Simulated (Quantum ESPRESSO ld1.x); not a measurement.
Values are calculated unless marked as measured or tabulated.
The mendelevium ion Md44+, configuration [Kr] 4d10 4f11 (the NIST ground configuration).

Level of theory: Dirac Kohn-Sham, relativistic LDA (MacDonald-Vosko exchange, VWN5 correlation), spin-unpolarised, spherical densities, point nucleus; open shells fill j = l - 1/2 first (ld1.x of Quantum ESPRESSO 7.5).

Energy parts (eV):
part                    energy
total                  -942091
kinetic                1232093
electron-nucleus      -2402153
Hartree                 238452
exchange-correlation    -10483

Orbitals (lengths in bohr, moments of r in powers of bohr; <r^-3> diverges for s and p1/2; r(max) is where P^2 peaks):
[
 {"orbital": "1s1/2", "occ.": "2", "eigenvalue (eV)": "-146788.466", "<r>": "0.01184", "<r^4>": "1.184e-07", "r(max)": "0.006788", "<r^-3>": "-", "small-component weight": "1.59e-01"},
 {"orbital": "2s1/2", "occ.": "2", "eigenvalue (eV)": "-29863.341", "<r>": "0.04877", "<r^4>": "0.00001524", "r(max)": "0.04195", "<r^-3>": "-", "small-component weight": "3.82e-02"},
 {"orbital": "2p1/2", "occ.": "2", "eigenvalue (eV)": "-28924.815", "<r>": "0.03897", "<r^4>": "8.473e-06", "r(max)": "0.02908", "<r^-3>": "-", "small-component weight": "3.82e-02"},
 {"orbital": "2p3/2", "occ.": "4", "eigenvalue (eV)": "-22856.435", "<r>": "0.05045", "<r^4>": "0.00001899", "r(max)": "0.03922", "<r^-3>": "49340", "small-component weight": "3.10e-02"},
 {"orbital": "3s1/2", "occ.": "2", "eigenvalue (eV)": "-9015.295", "<r>": "0.1273", "<r^4>": "0.0005346", "r(max)": "0.1190", "<r^-3>": "-", "small-component weight": "1.33e-02"},
 {"orbital": "3p1/2", "occ.": "2", "eigenvalue (eV)": "-8595.640", "<r>": "0.1189", "<r^4>": "0.0004453", "r(max)": "0.1095", "<r^-3>": "-", "small-component weight": "1.33e-02"},
 {"orbital": "3p3/2", "occ.": "4", "eigenvalue (eV)": "-7151.063", "<r>": "0.1392", "<r^4>": "0.0007942", "r(max)": "0.1293", "<r^-3>": "12880", "small-component weight": "1.11e-02"},
 {"orbital": "3d3/2", "occ.": "4", "eigenvalue (eV)": "-6525.587", "<r>": "0.1192", "<r^4>": "0.0004863", "r(max)": "0.09844", "<r^-3>": "2322", "small-component weight": "1.10e-02"},
 {"orbital": "3d5/2", "occ.": "6", "eigenvalue (eV)": "-6247.869", "<r>": "0.1250", "<r^4>": "0.0005696", "r(max)": "0.1035", "<r^-3>": "1686", "small-component weight": "1.05e-02"},
 {"orbital": "4s1/2", "occ.": "2", "eigenvalue (eV)": "-3572.033", "<r>": "0.2693", "<r^4>": "0.009528", "r(max)": "0.2607", "<r^-3>": "-", "small-component weight": "5.26e-03"},
 {"orbital": "4p1/2", "occ.": "2", "eigenvalue (eV)": "-3378.873", "<r>": "0.2655", "<r^4>": "0.009346", "r(max)": "0.2556", "<r^-3>": "-", "small-component weight": "5.16e-03"},
 {"orbital": "4p3/2", "occ.": "4", "eigenvalue (eV)": "-2959.735", "<r>": "0.3007", "<r^4>": "0.01502", "r(max)": "0.2911", "<r^-3>": "3845", "small-component weight": "4.37e-03"},
 {"orbital": "4d3/2", "occ.": "4", "eigenvalue (eV)": "-2665.627", "<r>": "0.2909", "<r^4>": "0.01410", "r(max)": "0.2759", "<r^-3>": "676.6", "small-component weight": "4.18e-03"},
 {"orbital": "4d5/2", "occ.": "6", "eigenvalue (eV)": "-2588.498", "<r>": "0.3005", "<r^4>": "0.01587", "r(max)": "0.2854", "<r^-3>": "479.1", "small-component weight": "4.01e-03"},
 {"orbital": "4f5/2", "occ.": "6", "eigenvalue (eV)": "-2207.954", "<r>": "0.2764", "<r^4>": "0.01240", "r(max)": "0.2332", "<r^-3>": "129.7", "small-component weight": "3.70e-03"},
 {"orbital": "4f7/2", "occ.": "5", "eigenvalue (eV)": "-2185.002", "<r>": "0.2807", "<r^4>": "0.01307", "r(max)": "0.2372", "<r^-3>": "120.2", "small-component weight": "3.62e-03"}
]

The highest occupied level is 4f7/2 at -2185.0 eV. Summed over all electrons, <r^2> = 3.078 bohr^2, which gives a Langevin (diamagnetic) susceptibility term of -2.44 x 10^-6 cm^3/mol. For comparison, the ionisation energy in NIST's Atomic Spectra Database is 2110 eV (theoretical). In exact Kohn-Sham theory the highest level is minus the ionisation energy, but local and semilocal functionals leave it too shallow, through self-interaction and a potential that decays too fast; potentials with the right tail come closer.

Beside tabulated values, note that spin-unpolarised runs miss the spin-polarisation part of the exchange energy of open shells.

Timing: the run behind this took 0.74 s of wall time on one thread of Intel Xeon at 2.6 GHz. The host was shared, so the time is rough.
